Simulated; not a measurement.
Compare A (`OC1([SiH3])CC1`) with its isomer B (`CC[Si]OC`).

Calculated with an electronic-structure code (gas phase, PBE0-D4/def2-TZVP geometries, no zero-point term in ΔE). CCSD(T)/CBS adds triple-zeta CCSD(T) − MP2 to the extrapolated MP2 energy (def2 sets, frozen cores). DFT in def2-TZVPP. B3LYP here is the variant with VWN-RPA as its local correlation; programs differ in this. One conformer a species, not always the lowest.

(1) Which is lower in electronic energy at CCSD(T)/CBS, and by how much? (Estimate.)

(2) Give E(B) − E(A) in kJ/mol with B3LYP-D4, HF/def2-TZVPP, CCSD(T)/def2-TZVPP, CCSD/def2-TZVPP, B2PLYP, PBE0-D4, MP2/def2-TZVPP. (Best estimate.)

Largest T1 diagnostic: 0.013.

## Answers

(1) The program gave: B, by 98.1 kJ/mol.

(2) The calculation gave: B3LYP-D4 -108.4, HF/def2-TZVPP -98.6, CCSD(T)/def2-TZVPP -98.6, CCSD/def2-TZVPP -99.7, B2PLYP -102.5, PBE0-D4 -83.6, MP2/def2-TZVPP -86.8. None reverses the order clearly.

From PBE to PBE0 (25 % exact exchange), in def2-TZVPP and without D4, E(B) − E(A) moves by +7.1 kJ/mol.

Wall times of runs on species here (13 atoms): PBE0-D4/def2-TZVPP single point (2 runs), 2.2 to 2.8 s each; PBE0-D4/def2-TZVP vibrational analysis, 2.6 min. They ran on 4 threads of Intel Xeon Platinum 8488C (where recorded). Some hosts were shared, and the program was a development build.
